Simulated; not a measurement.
Ideal-gas functions of FH2InSe (`[F][InH][SeH]`) at 400 K and 1 bar, from a frequency run at PBE0-D4/def2-TZVP.

Molar mass 214.79 g/mol, point group Cs (symmetry number 1), electronic degeneracy 1, moments of inertia 54.97, 348.886, 403.856 u Å². Harmonic wavenumbers (cm⁻¹, unscaled): 100, 241, 252, 393, 440, 584, 599, 1889, 2442.

Use S(trans) = R[1.5 ln M + 2.5 ln T − 1.1517]; rotational temperatures θ = 24.2544 K / I; S(rot) = R[ln(√π/σ · √(T³/θAθBθC)) + 1.5]; for each mode x = 1.438777 ν̃/T, S = R[x/(eˣ − 1) − ln(1 − e⁻ˣ)] and H = RT x/(eˣ − 1); 1 cm⁻¹ = 0.0119627 kJ/mol; R = 8.31446 J/(mol·K).

Q: By hand: the entropy, in J/(mol·K).

A: Translation 181.9. Rotation: θ = 0.4412, 0.0695, 0.0601 K, giving 118.1. Vibration, mode by mode: 16.86, 9.76, 9.41, 6.10, 5.31, 3.52, 3.37, 0.07, 0.01, in all 54.4. Electronic 0.0. Sum 354.4 J/(mol·K).

Q: By hand: H − E and G − E in kJ/mol, counted from the electronic energy.

A: Zero-point energy ½ × 6940 × 0.0119627 = 41.5; thermal vibration 11.7; translation, rotation and pV give 4 RT = 13.3. H − E = 66.5 kJ/mol, and G − E = 66.5 − 400 × 354.4/1000 = -75.3 kJ/mol.

Vibration gives 15 % of the entropy, 16.9 J/(mol·K) of it from the mode under 150 cm⁻¹: soft modes count most, and the harmonic formula is weakest for them. The sum counts one conformer and one mirror image; others add a mixing term.

Wall-clock times of runs on this molecule (5 atoms): PBE0-D4/def2-TZVP relaxation, 39 s; PBE0-D4/def2-TZVP vibrational analysis, 1.9 min. They ran on 2 threads of AMD EPYC 7R13. The hosts were shared, so the times are rough. The program was a development build.
